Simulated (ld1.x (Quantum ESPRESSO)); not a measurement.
LDA (PZ) PAW dataset for copper, scalar-relativistic all-electron reference.

copper, PAW, made with ld1.x (Quantum ESPRESSO) 7.5 (LDA (PZ), scalar-relativistic). Core [Ne], reference 3s2 3p6 3d10 4s0 4p0 (charge +1). Waves: 3s (bound): rcut 1.30, rcutus 1.40 bohr; 4s (bound, empty): rcut 1.30, rcutus 1.40 bohr; 3p (bound): rcut 1.45, rcutus 1.60 bohr; 4p (bound, empty): rcut 1.45, rcutus 1.60 bohr; 3d (bound): rcut 1.30, rcutus 1.75 bohr; 3d channel at 1.15 Ry: rcut 1.30, rcutus 1.75 bohr. Local part: all-electron potential smoothed inside 1.15 bohr (lloc = -1). Core correction: a·sin(br)/r model core, default radius (ld1.x builds one for every PAW set, though the input has nlcc=.false.). Augmentation charge: BESSEL, radius 1.05 bohr.

All-electron outer shells of the reference configuration (LDA (PZ), scalar-relativistic, ld1.x):

```csv
shell,level (eV),outermost node (bohr),outermost maximum (bohr)
2p,-924.89,–,0.16
3s,-122.84,0.29,0.61
3p,-80.75,0.26,0.62
3d,-14.01,–,0.60
4s,-12.16,0.89,2.11
4p,-6.63,0.97,2.74
```

(1) Is the overlap operator S = 1 + Σ q|β⟩⟨β| positive definite (Bessel basis up to 400 Ry)?

## Answers

(1) No: its lowest eigenvalue is -1.359, in the p channel, so the generalised eigenproblem breaks down once the basis is large enough.

Its largest configuration-test error is +4.5 meV (3s2 3p6 3d10 4s1 4p0). Test run stopped at test 4 of 9 (negative rho), 2 before it not solved. Not counted: 3s2 3p6 3d9 4s0 4p0 (solver errors, printed error -4383 eV); 3s2 3p6 3d8 4s0 4p0 (solver errors, printed error -3957 eV).

The ghost test of this file was not conclusive. Its overlap operator is not positive definite in a basis up to 400 Ry (lowest eigenvalue s -0.04, p -1.36), so the file is unfit for use: the generalised eigenproblem breaks down once the basis is large enough, and its test numbers describe a broken file.

Timing: the run behind this took 1.6 s (wall time) on one thread (processor not recorded).
